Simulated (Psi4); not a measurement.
Psi4 was given this input:
```
memory 2 GB

molecule {
1 1
  C    -0.00695796    0.00985104   -0.11037218
  O    -0.02341240   -0.02147629    1.07634088
  O     0.09771270   -0.03387449   -1.21876599
  H    -0.55265466    0.38369998    1.80163397
}

set basis 3-21g

energy('cepa(1)')
print_variables()
```

Task: What does this run give for the MP2 correlation energy, number of basis functions, total energy, nuclear repulsion energy?

Result: 
The MP2 correlation energy is -0.3466 Eh and the number of basis functions comes out as 29. The total energy is -187.1183 Eh and the nuclear repulsion energy comes out as 66.1525 Eh.
